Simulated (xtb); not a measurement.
BrCl, charge +2, triplet, at a GFN2-xTB geometry of the parent state, triplet BrCl, whose bond is much longer than in the singlet ground state (the charge was changed without relaxing the geometry; the spin is typed, not shown lowest).

xtb was given this input:
```
$ xtb mol.xyz --gfn 1 --chrg 2 --uhf 2 --json

# file mol.xyz
2

Cl    -0.00000000    -0.00000000    -1.77742018
Br     0.00000000     0.00000000     0.86331837
```

Q: What does this run give for the partial charges in atom order, total energy?

A: 
```yaml
partial_charges_in_atom_order: Cl1 1.26, Br2 0.74
total_energy: -6.5258 Eh
```

GFN1-xTB puts the larger positive charge on Cl here, though Cl is the more electronegative atom. Don't take this polarity as that of the real dication.
